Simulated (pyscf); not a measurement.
Optimised with ωB97X-D3(BJ)/def2-SVP in PySCF.

SMILES: FC(F)O[Si](F)(F)F
```xyz
9

F      0.9128     0.6428    -1.2827
C      0.3458     1.1781    -0.1908
F      1.1685     0.9319     0.8535
O     -0.8706     0.6036     0.0378
Si    -1.1509    -0.8488     0.7586
F     -0.0618    -1.9313     0.3340
F     -2.5962    -1.3251     0.2924
F     -1.1470    -0.7164     2.3466
H      0.2298     2.2647    -0.3250
```
Charge 0, spin multiplicity 1.

Question: What is the homolytic dissociation enthalpy (298 K, ωB97M-D3(BJ)/def2-TZVP) of the O–Si bond of F–CH(F)–O–Si(F)(F)–F (SMILES FC(F)O[Si](F)(F)F), to •O–CH(F)–F + F–Si•(F)–F?

Answer: O–Si to •O–CH(F)–F + F–Si•(F)–F: 542.2 kJ/mol. The 7 functionals that were run give +495.3 (PBE) to +551.4 kJ/mol (M06-2X). Other isomers of •O–CH(F)–F were not searched in full and may lie lower.
